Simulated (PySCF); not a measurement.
Structure with atom numbers: `[O:1]=[CH:2][O:3][SiH:4]([OH:5])[OH:6]`. Hydrogens are named by the atom that carries them.

GIAO PBE0/pcSseg-1 shifts (PySCF, gas phase, non-relativistic, equivalent atoms averaged), each against references optimised in the same way as the molecule (H2O, TMS).

On the GFN2-xTB geometry: O1 444.3, O3 246.1, O5/O6 58.7, C2 166.7, Si4 -54.8, H(C2) 8.07, H(Si4) 4.59, H(O5)/H(O6) 3.21 ppm.

Question: What changes on the PBE0-D3(BJ)/def2-SVP geometry?

Answer: 
```csv
atoms,δ (ppm),change
O1,436.4,-7.9
O3,247.2,+1.1
O5/O6,72.1,+13.4
C2,167.8,+1.1
Si4,-42.6,+12.2
H(C2),7.87,-0.20
H(Si4),4.58,-0.01
H(O5)/H(O6),3.97,+0.76
```

Bonds between heavy atoms that differ most (equivalent bonds averaged): O3–Si4 1.692 → 1.726 Å, Si4–O5 1.609 → 1.637 Å, C2–O3 1.303 → 1.320 Å, O1–C2 1.199 → 1.206 Å. Mean change of bonds to hydrogen: C–H +0.005 Å, Si–H +0.029 Å, O–H +0.012 Å.

Run times: of two timed runs behind this (PBE0/pcSseg-1 NMR shielding; inputs of 10 atoms), the shorter took 11 s of wall time and the longer 17 s, on one thread (processor not recorded).
